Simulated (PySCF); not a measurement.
A side-by-side comparison of computed properties.

First species: Itaconyl chloride, C5H4Cl2O2.
SMILES: `C=C(CC(=O)Cl)C(=O)Cl`

Second species: C₄H₅FO₃Si.
Atom-mapped SMILES: `[O:1]=[C:2]1[O:3][CH2:4][O:5][CH:6]=[C:7]1[SiH2:8][F:9]` (hydrogens: H10, H11 on C4; H12 on C6; H13, H14 on Si8)

Levels: PBE0/def2-SVPD for dipole moment, HOMO energy, LUMO energy, HOMO–LUMO gap, static isotropic polarisability and electronic spatial extent ⟨r²⟩ about the centre of nuclear charge; TDDFT PBE0/def2-SVPD for lowest singlet excitation; TDA PBE0/def2-SVPD for lowest triplet excitation (Tamm–Dancoff); GFN2-xTB for rotational constant A and rotational constant C. Geometries: GFN2-xTB. Each species is one conformer at its optimised geometry, gas phase, non-relativistic unless stated. Electronic properties by PySCF.

Dipoles, sizes and rotational constants follow the conformer. The torsions of the flexible species, by atom-mapped SMILES:
- `[CH2:1]=[C:2]([CH2:3][C:4](=[O:5])[Cl:6])[C:7](=[O:8])[Cl:9]`: C1–C2–C3–C4 -108°, C2–C3–C4–O5 19°, C1–C2–C7–O8 -5°
- `[O:1]=[C:2]1[O:3][CH2:4][O:5][CH:6]=[C:7]1[SiH2:8][F:9]`: C6–C7–Si8–F9 12°

```
                                                         property    column X    column Y
                                                    dipole moment      4.03 D      3.10 D
                                                      HOMO energy    -8.83 eV    -8.06 eV
                                                      LUMO energy    -2.68 eV    -1.80 eV
                                                    HOMO–LUMO gap     6.15 eV     6.26 eV
                                        lowest singlet excitation     4.35 eV     4.97 eV
                         lowest triplet excitation (Tamm–Dancoff)     3.49 eV     3.69 eV
                                  static isotropic polarisability     92.8 au     79.3 au
electronic spatial extent ⟨r²⟩ about the centre of nuclear charge  1675 bohr²  1409 bohr²
                                            rotational constant A   1.932 GHz   2.497 GHz
                                            rotational constant C   0.648 GHz   0.751 GHz
```

Which column belongs to which species?

Column X is the first species and column Y the second. The first has 13 atoms and 84 electrons, the second 14 and 76.

How does each property change from the first species to the second?

dipole moment -0.93 D; HOMO energy +0.77 eV; LUMO energy +0.88 eV; HOMO–LUMO gap +0.11 eV; lowest singlet excitation +0.62 eV; lowest triplet excitation (Tamm–Dancoff) +0.20 eV; static isotropic polarisability -13.5 au; electronic spatial extent ⟨r²⟩ about the centre of nuclear charge -266 bohr²; rotational constant A +0.565 GHz; rotational constant C +0.103 GHz.

On the first: A dipole of 4.03 D is allowed in C1, and pure rotational transitions are dipole-allowed. The principal polarisabilities are 68.9, 91.0 and 118.4 au; their mean is the isotropic value.

On the second: The 8 singlets span 4.97 to 7.40 eV, and their oscillator strengths add up to 0.29. The principal polarisabilities are 58.6, 79.3 and 99.9 au; their mean is the isotropic value.

Run times: of two timed runs behind this (TDDFT PBE0/def2-SVPD; inputs of 13 to 14 atoms), the shorter took 41 s of wall time and the longer 98 s, on one thread of Arm Neoverse N1 or Arm Neoverse V2. The hosts were shared, so the times are rough.
